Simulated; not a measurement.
The gradient vanishes at this geometry of CH2OSi.

```xyz
5

C      0.2188     0.0576     0.0256
Si     1.6769    -0.5661    -0.6566
O     -1.1136     0.1762     0.2669
H      0.7937     0.8330     0.6214
H     -1.5758    -0.5007    -0.2572
```
Charge 0, spin multiplicity 1.

Problem. Is this stationary point a minimum or a saddle point for PBE-D3(BJ)/def2-TZVP, restricted? Give the evidence from the Hessian.

Solution. Minimum. Harmonic wavenumbers (cm⁻¹): 152, 357, 506, 628, 1066, 1317, 1370, 2717, 3693. The finite-difference Hessian keeps the D3 coordination weights fixed. Another start of this set ends 38.1 kcal/mol lower at this level (bonds 2 C–H, 1 C–O, 1 C–Si, 1 O–Si; Cs).
